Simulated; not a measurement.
Coherent X-ray form factor from a spherical all-electron density. Method: scalar-relativistic Kohn-Sham, PBE, spin-unpolarised, spherical densities, finite nucleus; Fermi nuclear charge, rms radius of each element as measured or else 0.836 A^(1/3) + 0.57 fm; computed with a radial shooting solver on a logarithmic mesh with Libxc functionals.

sin(theta)/lambda (1/angstrom)  f0 (electrons)
0.05                                    85.061
0.1                                     82.459
0.15                                    78.738
0.2                                     74.522
0.25                                    70.301
0.3                                     66.346
0.4                                     59.463
0.5                                     53.646
0.6                                     48.550
0.8                                     40.174
1                                       33.846
1.25                                    27.736
1.5                                     22.940
2                                       16.783

The species is in the configuration that NIST lists as its ground one. Which atom or ion scatters so?

Answer. The actinium ion Ac3+, [Rn]. Extrapolating in s^2 from the first two rows gives f0(0) = 85.9, near the electron count 86; among species with that count, the fall with angle is slower the higher Z, and the table is that of Z = 89; from so few rows the species is fixed only to a neighbour or two.

The run behind this took 0.2 s on one thread (processor not recorded).
